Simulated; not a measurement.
Consider the redistribution: `CC[O][Ga]([F])[Cl]` + `CC(C)(C)[O][AlH2]` → `CC(C)(C)[O][Ga]([F])[Cl]` + `CC[O][AlH2]`.

Program: an electronic-structure code. Geometries: PBE0-D4/def2-TZVP. ΔE: electronic, gas phase. CCSD(T)/CBS is the MP2 limit (def2-TZVPP, def2-QZVPP) plus CCSD(T) − MP2 in def2-TZVPP, frozen cores. For Ga outer-core shells are correlated without core-valence functions, which leaves a few kJ/mol of doubt a bond. Scalar relativity is left out up to krypton. One conformer a species, not always the lowest.

```tsv
species	SCS-MP2/def2-QZVPP energy (Eh)
`CC[O][Ga]([F])[Cl]`	-2637.52801
`CC(C)(C)[O][AlH2]`	-475.92835
`CC(C)(C)[O][Ga]([F])[Cl]`	-2716.01446
`CC[O][AlH2]`	-397.44421
```

**Question.** Work out ΔE.

**Answer.** ΔE = (-2716.01446) + (-397.44421) − (-2637.52801) − (-475.92835) = -0.00231 Eh = -1.4 kcal/mol. CCSD(T)/CBS gives -1.5 kcal/mol.

Largest T1 diagnostic among the species: 0.013.

Leaving LDA and LC-ωPBE aside and taking each functional with its dispersion term where it has one, the values, not all of them listed here, spread over 0.3 kcal/mol, from B97M-V to revPBE-D4. In def2-TZVPP, CCSD(T) changes the Hartree–Fock value by −0.9 kcal/mol (the triples alone add −0.1 kcal/mol) and MP2 changes it by −1.0 kcal/mol.

Wall times of runs on species here: PBE0-D4/def2-TZVP vibrational analysis (2 runs), 2 to 3.3 min each. They ran on 2 threads of AMD EPYC 7R13 (where recorded), plus one NVIDIA H100 GPU for one of the runs. Some shared hosts and GPUs; development build.
